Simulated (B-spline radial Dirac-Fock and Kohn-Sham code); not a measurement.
# Binding energies of Pa²⁹⁺

System: protactinium as Pa²⁹⁺, 1s2 2s2 2p6 3s2 3p6 3d10 4s2 4p6 4d10 4f14 5s2; nuclear rms radius 5.6995 fm (A = 231).

Method: multi-electron Dirac-Fock with separately optimised hole states, Breit and Lamb-shift corrections added in first order. Computed with a radial finite-basis atomic code. Electron correlation is not included. Energies are counted from the vacuum level.

All terms are in eV, carry their sign (relaxation lowers the binding energy) and add up to the binding energy; ⟨r⟩ is the mean radius of the orbital in the initial state.

| subshell | −ε (Koopmans) | relaxation | Gaunt | retardation | self-energy | vacuum polarisation | binding energy | ⟨r⟩ (bohr) |
| --- | --- | --- | --- | --- | --- | --- | --- | --- |
| K | 114241.5 | -87.44 | -510.47 | 49.00 | -326.55 | 80.29 | 113446.3 | 0.014 |
| L1 | 22094.6 | -46.93 | -61.91 | 4.80 | -53.01 | 12.53 | 21950.0 | 0.057 |
| L2 | 21301.7 | -52.48 | -104.51 | 10.11 | -4.36 | 1.40 | 21151.9 | 0.047 |
| L3 | 17669.0 | -46.82 | -66.78 | 15.77 | -4.85 | -0.38 | 17565.9 | 0.057 |
| M1 | 6225.7 | -21.47 | -12.60 | 1.01 | -12.50 | 2.93 | 6183.1 | 0.149 |
| M2 | 5866.4 | -22.93 | -21.11 | 1.73 | -1.36 | 0.36 | 5823.1 | 0.140 |
| M3 | 5020.7 | -19.97 | -13.16 | 3.26 | -1.30 | -0.12 | 4989.4 | 0.158 |
| M4 | 4455.5 | -23.33 | -9.77 | 1.01 | 0.78 | -0.13 | 4424.1 | 0.137 |
| M5 | 4283.9 | -22.34 | -7.00 | 1.10 | 0.34 | -0.12 | 4255.9 | 0.142 |
| N1 | 2182.5 | -5.04 | -3.31 | 0.31 | -3.36 | 0.79 | 2171.9 | 0.323 |
| N2 | 2018.7 | -5.23 | -5.37 | 0.46 | -0.31 | 0.09 | 2008.4 | 0.322 |
| N3 | 1793.0 | -4.05 | -3.20 | 0.86 | -0.31 | -0.04 | 1786.2 | 0.355 |
| N4 | 1532.7 | -4.36 | -2.03 | 0.22 | 0.22 | -0.04 | 1526.8 | 0.351 |
| N5 | 1490.3 | -4.00 | -1.36 | 0.25 | 0.11 | -0.04 | 1485.2 | 0.361 |
| N6 | 1149.4 | -4.72 | -0.43 | 0.01 | 0.19 | -0.03 | 1144.4 | 0.345 |
| N7 | 1138.3 | -4.52 | -0.12 | 0.01 | 0.15 | -0.03 | 1133.8 | 0.350 |
| O1 | 997.3 | -0.49 | -1.07 | 0.11 | -1.03 | 0.24 | 995.1 | 0.630 |

For the deepest level, K (1s), the Breit terms make up -0.407 % of the binding energy, QED -0.217 % and orbital relaxation -0.077 %.

Spin-orbit splittings: 2p 3585.9 eV, 3p 833.7 eV, 3d 168.2 eV, 4p 222.1 eV, 4d 41.54 eV, 4f 10.54 eV.

Going to the tabulated ground configuration of the next ion removes an electron from O1 (5s), computed at 995.1 eV. NIST lists 1020 ± 50 eV as the ionisation energy of this species (theoretical), +24.90 eV from the computed value, within the stated uncertainty.
